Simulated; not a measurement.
Nb4+, 37 electrons, occupied as [Kr] 4d1. Method: scalar-relativistic Kohn-Sham, PBE, spin-polarised, spherical densities, finite nucleus; open shells are filled with parallel spins first (spin-orbit coupling, left out, can overturn this in heavy ions); Fermi nuclear charge, rms radius 4.324 fm; computed with a radial shooting solver on a logarithmic mesh with Libxc functionals.

X-ray form factor f0, the Fourier transform of the density (f0(0) = 37):

sin(theta)/lambda (1/angstrom),f0 (electrons)
0.05,36.621
0.1,35.542
0.15,33.923
0.2,31.973
0.25,29.896
0.3,27.854
0.4,24.240
0.5,21.392
0.6,19.134
0.8,15.487
1,12.412
1.25,9.444
1.5,7.525
2,5.676

The calculation behind this took 0.23 s of wall time on one thread (processor not recorded).
